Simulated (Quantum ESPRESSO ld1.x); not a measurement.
Fm XII, 89 electrons, occupied as [Hg] 5f6 6p2 7s1 (not the ground configuration).

Method: scalar-relativistic Kohn-Sham, LDA (Slater exchange, VWN5 correlation), spin-polarised, spherical densities, point nucleus; open shells are filled with parallel spins first; computed with ld1.x of Quantum ESPRESSO 7.5.

Energy parts (eV):
| part | energy |
|---|---|
| total | -943717.5 |
| kinetic | 1159718.8 |
| electron-nucleus | -2417877.4 |
| Hartree | 328766.6 |
| exchange-correlation | -14325.4 |

Orbitals (lengths in bohr, moments of r in powers of bohr; r(max) is where P^2 peaks; r(90%) holds 90 % of the orbital's charge):
| orbital | occ. | eigenvalue (eV) | r(90%) | r(max) |
|---|---|---|---|---|
| 1s up | 1 | -143093.660 | 0.0224 | 0.006893 |
| 1s down | 1 | -143093.442 | 0.0224 | 0.006893 |
| 2s up | 1 | -27814.377 | 0.0788 | 0.04217 |
| 2s down | 1 | -27814.174 | 0.0788 | 0.04217 |
| 2p up | 3 | -22343.672 | 0.0789 | 0.03709 |
| 2p down | 3 | -22343.440 | 0.0789 | 0.03709 |
| 3s up | 1 | -7355.598 | 0.191 | 0.1202 |
| 3s down | 1 | -7354.296 | 0.191 | 0.1202 |
| 3p up | 3 | -5867.951 | 0.204 | 0.1254 |
| 3p down | 3 | -5866.579 | 0.204 | 0.1254 |
| 3d up | 5 | -4752.221 | 0.193 | 0.1029 |
| 3d down | 5 | -4751.077 | 0.193 | 0.1029 |
| 4s up | 1 | -2109.105 | 0.399 | 0.2665 |
| 4s down | 1 | -2108.058 | 0.399 | 0.2666 |
| 4p up | 3 | -1625.284 | 0.439 | 0.2895 |
| 4p down | 3 | -1624.279 | 0.439 | 0.2896 |
| 4d up | 5 | -1200.526 | 0.464 | 0.2919 |
| 4d down | 5 | -1199.421 | 0.464 | 0.2919 |
| 4f up | 7 | -771.147 | 0.467 | 0.2491 |
| 4f down | 7 | -769.708 | 0.466 | 0.2492 |
| 5s up | 1 | -639.300 | 0.793 | 0.5412 |
| 5s down | 1 | -635.324 | 0.791 | 0.5404 |
| 5p up | 3 | -482.383 | 0.902 | 0.6062 |
| 5p down | 3 | -477.619 | 0.900 | 0.6050 |
| 5d up | 5 | -334.077 | 1.04 | 0.6721 |
| 5d down | 5 | -328.676 | 1.04 | 0.6702 |
| 5f up | 6 | -193.076 | 1.32 | 0.7781 |
| 5f down | 0 | -187.079 | 1.32 | 0.7740 |
| 6s up | 1 | -238.010 | 1.56 | 1.077 |
| 6s down | 1 | -231.763 | 1.56 | 1.076 |
| 6p up | 2 | -189.905 | 1.80 | 1.241 |
| 6p down | 0 | -184.036 | 1.81 | 1.243 |
| 7s up | 1 | -122.213 | 2.73 | 1.999 |
| 7s down | 0 | -118.483 | 2.77 | 2.017 |

The highest occupied level is 7s up at -122.21 eV. The configuration is held as typed, so some empty levels lie below it. The density falls to 0.001 e/bohr^3 at r = 3.07 bohr. Spin moment in Bohr magnetons: 9.

The run behind this needed 0.96 s (wall time) on one thread (processor not recorded).
